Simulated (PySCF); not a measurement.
**Assigning NMR signals**

Geometry:
| atom | x (Å) | y (Å) | z (Å) |
| --- | --- | --- | --- |
| O1 | -2.406 | 0.111 | -0.867 |
| C2 | -1.699 | -0.221 | 0.313 |
| C3 | -0.229 | -0.117 | 0.170 |
| C4 | 0.781 | -1.021 | 0.124 |
| C5 | 1.985 | -0.277 | -0.060 |
| C6 | 1.614 | 1.022 | -0.117 |
| O7 | 0.274 | 1.138 | 0.025 |
| H8 | -2.156 | 1.004 | -1.119 |
| H9 | -2.033 | 0.405 | 1.152 |
| H10 | -1.954 | -1.255 | 0.547 |
| H11 | 0.677 | -2.091 | 0.207 |
| H12 | 2.989 | -0.660 | -0.141 |
| H13 | 2.159 | 1.943 | -0.245 |

Theoretical values (PySCF 2.14): PBE0-D3(BJ)/def2-TZVP geometry, shieldings: GIAO B97-2/pcSseg-2. A single conformation, no relativistic terms, averaged over atoms made equivalent by symmetry, fast rotation or ring inversion, gas phase.

Chemical shifts δ = σref − σ; ¹³C, ¹H vs TMS, all at this level.

(1) Assign these signals to the numbered atoms. ¹³C{¹H} NMR (computed): δ 163.6, 148.7, 116.9, 113.9, 62.6.

(2) Assign these signals to the numbered atoms. ¹H NMR (400 MHz, computed): δ 7.56 (m, 1H), 6.56 (m, 1H), 6.44 (m, 1H), 4.57 (s, 2H), 0.90 (br s, 1H).

Answers

(1) 
```tsv
δ (ppm)	atoms	environment	reason
163.6	C3	substituted aromatic carbon next to the ring oxygen	–
148.7	C6	aromatic CH next to the ring oxygen	–
116.9	C5	aromatic CH	–
113.9	C4	aromatic CH	–
62.6	C2	sp3 CH2 bonded to O, on an aromatic ring	pulled downfield by the heteroatom
```

(2) 
| δ (ppm) | atoms | environment | reason |
| --- | --- | --- | --- |
| 7.56 | H13 | hydrogen on an aromatic CH next to the ring oxygen | the ring current deshields protons in the ring plane |
| 6.56 | H12 | hydrogen on an aromatic CH | aromatic region |
| 6.44 | H11 | hydrogen on an aromatic CH | – |
| 4.57 | H9/H10 | hydrogen on an sp3 CH2 bonded to O, on an aromatic ring | its carbon carries O, hence the downfield position |
| 0.90 | H8 | hydrogen on an alcohol oxygen | labile proton, position sensitive to the medium |

H12 and H11 lie closer than the usual error of such a calculation, so a measured spectrum could show them in the other order.

The OH or NH signal is concentration- and solvent-dependent in practice; the value given is the gas-phase one. Shifts are as computed. Against solution values, carbons near 30 ppm lie about +3 ppm off and those near 130 ppm about +7 ppm. Of 1211 compounds with measured shifts, 218 miss one by over three times the rms of a fit or turn the order of signals round; such compounds aren't used in these exercises. Multiplicities follow the n + 1 count of equivalent neighbours, as no J values were calculated; m marks all less simple cases, F and P coupling included.

Cost: the B97-2/pcSseg-2 NMR shielding run behind this (13 atoms in its input) took 88 s of wall time on one thread of Arm Neoverse N1, with a peak memory of 1.3 GiB. The host was shared with other jobs.
